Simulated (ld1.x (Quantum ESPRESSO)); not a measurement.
# Cutoff test, gadolinium (Gd), PAW

* Element: Gd (Z = 64)
* Generator: ld1.x (Quantum ESPRESSO) 7.5
* Type: PAW
* Functional: PBE
* Relativity: scalar-relativistic
* Frozen core: [Kr] 4d10
* Valence charge: 18
* Reference configuration: 4f7 5s2 5p6 5d1.5 6s1.5 6p0
* Partial waves: 5s (bound): rcut 1.70, rcutus 1.80 bohr; 6s (bound): rcut 1.70, rcutus 1.80 bohr; 5p (bound): rcut 2.15, rcutus 2.85 bohr; 6p (bound, empty): rcut 2.15, rcutus 2.85 bohr; 5d (bound): rcut 1.75, rcutus 2.10 bohr; 5d channel at 0.2 Ry: rcut 1.75, rcutus 2.10 bohr; 4f (bound): rcut 0.90, rcutus 1.15 bohr; 4f channel at 0.4 Ry: rcut 0.90, rcutus 1.15 bohr
* Local potential: all-electron potential smoothed inside 2.35 bohr (lloc = -2)
* Core correction: Bessel-smoothed model core inside 0.80 bohr
* Augmentation charge: PSQ, inside the norm-conserving radii

The pseudo-atom Hamiltonian at the reference potential is diagonalised in spherical Bessel functions j_l(qr) that vanish at 20 bohr, with q² up to the cutoff. All-electron valence levels (Ry): 5s -3.5984, 6s -0.2851, 5p -1.9507, 6p -0.0895, 5d -0.1543, 4f -0.5827.

Problem. How do the lowest levels (Ry) of each channel move with the cutoff, and are there ghosts?

Solution.

```
cutoff (Ry)     s #1     s #2     s #3     p #1     p #2    p #3     d #1     f #1  Σ f·Δε (mRy)
          8  -3.5375  -0.2786   0.0002  -1.9465  -0.0668  0.0545  -0.0864   0.0933        4991.1
         21  -3.5983  -0.2850  -0.0008  -1.9506  -0.0892  0.0453  -0.1538   0.0933        4733.9
         45  -3.5984  -0.2851  -0.0008  -1.9507  -0.0895  0.0452  -0.1543   0.0932        4731.8
         90  -3.5984  -0.2851  -0.0008  -1.9507  -0.0895  0.0452  -0.1543  -0.5678         104.6
        160  -3.5984  -0.2851  -0.0008  -1.9507  -0.0895  0.0452  -0.1543  -0.5824           2.4
        300  -3.5984  -0.2851  -0.0008  -1.9507  -0.0895  0.0452  -0.1543  -0.5827           0.2
        400  -3.5984  -0.2851  -0.0008  -1.9507  -0.0895  0.0452  -0.1543  -0.5828           0.0
```

Result: no extra level below or beside the all-electron valence levels (s, p, d, f tested); 10 mRy is reached at 140 Ry and 1 mRy at 230 Ry.

Test run stopped at test 4 of 7 (negative rho).

The calculation behind this needed 2.5 s of wall time on one thread (processor not recorded).
